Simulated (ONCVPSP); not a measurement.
Transferability test, ONCV potential for iron (Fe)

ONCVPSP 4.0.1 input, shortened (lines: element, Z, core and valence counts, functional; n l f; lmax; l rc ep ncon nbas qcut; lloc lpopt rc5 dvloc0; l nproj debl; icmod fcfact rcfact), PBE, scalar-relativistic:

```
  Fe 26.00    3    5        4      upf
    1    0    2.00
    2    0    2.00
    2    1    6.00
    3    0    2.00
    3    1    6.00
    3    2    6.00
    4    0    1.75
    4    1    0.25
    3
    0    1.35    0.00    5    8    9.00
    1    1.20    0.00    4    7   13.70
    2    1.45    0.00    3    8   10.80
    3    1.45    0.21    4    8    8.20
    4    5    0.90    6.00
    0    2    1.20
    1    2    0.40
    2    2    1.40
    3    2    1.50
    3    1.75    1.15
```

Energies are relative to the spin-unpolarised reference configuration 3s2 3p6 3d6 4s1.75 4p0.25; without spin polarisation the order of configurations can differ from experiment. Not all tests gave a result: 1 of 4 tests not solved or not reliable.

| valence configuration | charge | ΔE all-electron (eV) | error AE − PS (meV) |
| --- | --- | --- | --- |
| 3s2 3p6 3d6 4s2 4p0 | 0 | -1.000 | +0.1 |
| 3s2 3p6 3d6 4s1 4p0 | +1 | 7.730 | +0.1 |
| 3s2 3p5 3d6 4s2 4p0 | +1 | 66.679 | -101 |

The ONCVPSP run behind this needed 4.7 s on one thread (processor not recorded).
